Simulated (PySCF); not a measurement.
Give a PBE0-D3(BJ)/def2-SVP geometry of InChI=1S/C3H8BNO/c5-4-6-3-1-2-3/h3-4H,1-2,5H2.

Z-matrix in Å and degrees, rows numbered from 1:
```
N 
B   1  1.4019
O   2  1.3712  1  122.93
C   3  1.3856  2  120.62  1    -1.98
C   4  1.4879  3  117.31  2   148.08
C   4  1.5012  3  119.56  2    78.19
H   1  1.0113  2  123.52  3    -3.51
H   1  1.0094  2  121.93  3  -179.46
H   2  1.2092  1  120.33  3  -179.63
H   4  1.0982  3  114.01  2   -68.55
H   5  1.0927  4  118.87  6  -108.97
H   5  1.0928  4  115.68  6   107.79
H   6  1.0932  4  116.63  5  -107.18
H   6  1.0940  4  119.08  5   108.37
```

Of the pairs four or more bonds apart, C4···H7 is among the closest relative to their van der Waals radii: 2.60 Å, 90 % of the sum of Bondi's values. N1 (boron-bound nitrogen) is planar (angles 123.5°, 121.9° and 114.4°, sum 359.9°, 0.02 Å off the plane of its three neighbours). B2 (three-coordinate boron) is planar (angles 122.9°, 120.3° and 116.7°, sum 360.0°, 0.00 Å off the plane of its three neighbours). The 3-membered ring C4–C5–C6 has internal angles of 59.3° to 60.5°.

Computed, not measured: PBE0-D3(BJ)/def2-SVP geometry optimisation, gas phase (PySCF 2.14.0).

Point group: C1 (no symmetry element, even within 0.4 Å). Not checked by PBE0-D3(BJ)/def2-SVP frequencies. The numbers are those of one conformer (N1–B2–O3–C4 -2°, B2–O3–C4–C5 148°).

The run took 38 s wall on an Arm Neoverse V1 with one thread, no GPU, shared host with 32 logical CPUs at a one-minute load of 26, and the process peaked at 0.48 GiB of memory. These figures are those of the optimisation.
